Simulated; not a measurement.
Species: H2BClN, SMILES `N[B-]Cl` (charge -1, multiplicity 3).

Problem. Give a relaxed geometry from B3LYP-D3(BJ)/def2-TZVPD.

Solution. Several could match; the one computed here: the end point of this relaxation (other conformers can exist; outside a Z-matrix the atoms follow the SMILES, hydrogens last).
Cartesian coordinates (Å) in one orientation:
```xyz
5

N     -0.702    -0.026     0.197
B      0.657    -0.191     0.672
Cl     2.223     0.032    -0.419
H     -1.116    -0.713    -0.428
H     -1.062     0.899    -0.023
```
